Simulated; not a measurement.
Lr91+, configuration [Ne] 3s2. All-electron calculation, scalar-relativistic Kohn-Sham, PBE, spin-unpolarised, spherical densities, point nucleus. Program: a radial shooting solver on a logarithmic mesh with Libxc functionals.

Radial electron density D(r) = 4 pi r^2 rho(r):

r (bohr)  D(r) (e/bohr)
0.00092           38.31
0.001021          43.00
0.001133          48.13
0.001267          54.20
0.001406          60.32
0.00156           66.91
0.001731          73.96
0.001921          81.42
0.002131          89.23
0.002384          97.93
0.002645          106.2
0.002935          114.4
0.003256          122.4
0.003613          130.0
0.004009          137.0
0.004485          143.4
0.004976          148.2
0.005521          151.5
0.006127          153.1
0.006798          153.0
0.007604          150.7
0.008437          146.9
0.009362          141.7
0.01039           135.6
0.01153           129.3
0.01279           123.7
0.01431           119.5
0.01587           118.3
0.01761           120.3
0.01954           125.9
0.02169           134.7
0.02406           145.8
0.02691           158.6
0.02986           168.8
0.03314           175.2
0.03677           175.6
0.0408            169.0
0.04563           153.8
0.05063           133.9
0.05618           110.8
0.06234           87.72
0.06917           67.52
0.07676           51.96
0.08585           40.69
0.09526           34.14
0.1057            29.50
0.1173            25.12
0.1301            20.19
0.1444            14.83
0.1615            9.385
0.1792            5.365
0.1989            2.656
0.2207            1.123
0.2448           0.3990
0.2717           0.1172
0.3039          0.02481
0.3372         0.004616
0.3741        0.0006657

D(r) has 2 maxima, at r = 0.00638, 0.0353 bohr, and minima at 0.0157 bohr, inside which lie 1.92 electrons.

Run time: the calculation behind this took 0.06 s on one thread (processor not recorded).
